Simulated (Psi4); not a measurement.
C$_{4}$H$_{5}$ (SMILES [CH]1[C@@H]2C[C@H]12), doublet, geometry from GFN2-xTB.

Input for Psi4:
```
memory 2 GB

molecule mol {
0 2
C    -0.011048    1.152992    0.292681
C     0.006069   -1.071617    0.362843
C     0.777923    0.051757   -0.247030
C    -0.775309    0.039481   -0.257303
H    -0.016569    2.162854   -0.079261
H    -0.000459   -1.149501    1.442906
H     0.016990   -2.032726   -0.139902
H     1.484404    0.003521   -1.055676
H    -1.470182   -0.019829   -1.075216
}

set {
  basis def2-svpd
  reference uhf
}

energy('mp2')
print_variables()
```

Q: What is the computed number of basis functions (MP2/def2-SVPD (Psi4 1.11))?

A: 120

Q: Predict the SCF-reference <S^2> from MP2/def2-SVPD.

A: 0.760

Q: What nuclear repulsion energy does MP2/def2-SVPD give?

A: 108.8980 Eh

Q: What total energy does MP2/def2-SVPD give?

A: -154.683254 Ha

These values belong to the state on which the SCF converged, which isn't shown to be the lowest.
